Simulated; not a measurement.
Intended: Sb₂, triplet, at a GFN2-xTB geometry (a higher spin typed on purpose: for a closed-shell molecule this is an excited state) (core potentials on Sb), B3LYP/def2-SVP run with an electronic-structure code.

The input:
Input:
```yaml
crystal:
  periodic: [false, false, false]
  atoms:
    - {symbol: Sb, position_ang: [-0.00000000, -0.00000000, -1.35280165]}
    - {symbol: Sb, position_ang: [0.00000000, 0.00000000, 1.35280165]}
basis:
  gaussian:
    orbital: def2-SVP
hamiltonian:
  xc: b3lyp
magnetization: {spin_polarized: true, initial_magnetization: 2}
```

What the program printed (banner, timings and long lists left out):

```
Error: YAML parse error: error: line 8 column 5: unknown field `orbital`, expected one of orbitals, fitting, final_grid, nuclear_model, ghost_atoms, point_charges, symmetry_tolerance_ang, pivot_positions_ang, initial_orbitals, maximum_overlap, occupation
  --> <input>:8:5
   |
 6 | basis:
 7 |   gaussian:
 8 |     orbital: def2-SVP
   |     ^ unknown field `orbital`, expected one of orbitals, fitting, final_grid, nuclear_model, ghost_atoms, point_charges, symmetry_tolerance_ang, pivot_positions_ang, initial_orbitals, maximum_overlap, occupation
 9 | hamiltonian:
10 |   xc: b3lyp
   |
```

What went wrong, and how is it mended?

A key is misspelt. The program stops before any SCF cycle: `Error: YAML parse error: error: line 8 column 5: unknown field 'orbital', expected one of orbitals, fitting, final_grid, nuclear_model, ghost_atoms, point_charges, symmetry_tolerance_ang, pivot_positions_ang, initial_orbitals, maximum_overlap, occupation`. Mend: orbitals.
Input:
```diff
   gaussian:
-    orbital: def2-SVP
+    orbitals: def2-SVP
 hamiltonian:
```
The mended run converges to -480.63527 Eh.
